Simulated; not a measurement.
Input (PBE/def2-TZVP) for CF2 in its lowest triplet state, an excited state (the ground state is a singlet):

Input:
```yaml
crystal:
  periodic: [false, false, false]
  atoms:
    - {symbol: F, position_ang: [-1.12968485, -0.21998396, 0.01408414]}
    - {symbol: C, position_ang: [-0.02344835, 0.49606341, 0.02044072]}
    - {symbol: F, position_ang: [1.14531708, -0.11072499, -0.02771129]}
basis:
  gaussian:
    orbitals: def2-TZVP
hamiltonian:
  xc: {name: PBE}
magnetization: {spin_polarized: true, initial_magnetization: 2}
relax: {f_tol: 0.003, max_steps: 100}
```

End of the output:

```
mean field -6462.52787119 eV, -237.4935188077 hartree, gradient 2.2e-5 eV, S^2 2.003024; 0 other end points of the search recorded, 0 dependent functions left out
the calculation of the forces begins
reference -6462.52789505 eV, -237.4935196844 hartree; 13, 11 occupied and 80, 82 virtual orbitals, 492 factors
relax step   4: F+E_penalty+E_count = -6462.52787119 eV  Δ(F+E_penalty+E_count) = -2.580e-7 eV  max|allowed force component| = 1.783e-3 eV/Å  Δτ_max = 0.0002 Å  (20 SCF iters, accepted)
integrals: 0.01 GiB planned
492 factors; their error is unknown
mean field: 0.21 GiB planned
mean field -6462.52787119 eV, -237.4935188077 hartree, gradient 2.2e-5 eV, S^2 2.003024; 1 other end points of the search recorded, 0 dependent functions left out
the calculation of the forces begins
reference -6462.52789505 eV, -237.4935196844 hartree; 13, 11 occupied and 80, 82 virtual orbitals, 492 factors
Total energy: -6462.52789505 eV, -237.4935196844 hartree
Atom 0 at    -1.137890    -0.221121     0.014205 Å, force    -0.000220     0.000883     0.000040 eV/Å
Atom 1 at    -0.023518     0.497547     0.020502 Å, force     0.000084    -0.001783    -0.000073 eV/Å
Atom 2 at     1.153592    -0.111071    -0.027893 Å, force     0.000136     0.000900     0.000033 eV/Å
Dipole moment:    -0.002030     0.042943     0.001770 e Å
```
